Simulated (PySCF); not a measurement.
C2H4ClFOSi, SMILES Cl[Si@@H](C(=O)C)F. Heavy atoms are numbered as in [CH3:1][C:2](=[O:3])[Si@@H:4]([F:5])[Cl:6]. Hydrogens are named by the atom that carries them.

Geometry: B3LYP-D3(BJ)/def2-SVP. The structure was generated by enumeration; whether it is a known compound was not checked. Other conformers were not sampled.

Computed with PBE/def2-TZVP (PySCF).

Atomic charges (e), one atom of each kind:

```csv
atom,IAO,Mulliken,meta-Löwdin,Löwdin
C1 (CH3),-0.48,-0.34,-0.39,-0.29
C2,0.12,0.07,0.15,-0.46
O3,-0.35,-0.22,-0.35,0.17
Si4 (SiH),1.12,0.56,0.98,-0.09
F5,-0.51,-0.28,-0.47,0.01
Cl6,-0.29,-0.20,-0.27,0.25
H on C1,0.18,0.14,0.15,0.15
H on Si4,-0.12,-0.01,-0.08,-0.02
```

Task: Give the Mayer and Wiberg (Löwdin basis) orders of the bonds. (An estimate is asked for; the answer gives what the named calculation found.)

Result: 
```csv
bond,Mayer,Wiberg
C1–C2,0.95,1.33
C2–O3,2.03,2.69
C2–Si4,0.92,0.99
Si4–F5,1.14,1.73
Si4–Cl6,1.19,1.85
```
